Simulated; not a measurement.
B(H)3(CO) anion (CH₃BO), SMILES B.[C-]#[O+] (of its parts, which are bonded in the computed structure), charge -1, multiplicity 2.

Geometry: B3LYP-D3(BJ)/def2-SVPD. The multiplicity is an assumed one; other spin states were not compared. The isomer is the one that the SMILES or the coordinates give; other isomers of the formula were not compared.

Two levels are set side by side: PBE/def2-TZVPD and PBE0/def2-TZVPD. Energy differences of separate SCF runs at the same geometry; the states with an electron removed or added have multiplicity 1. Differences are taken from unrounded values.

```csv
quantity,PBE0,PBE,PBE minus PBE0
vertical ionisation energy (eV),1.45,1.24,-0.20
```
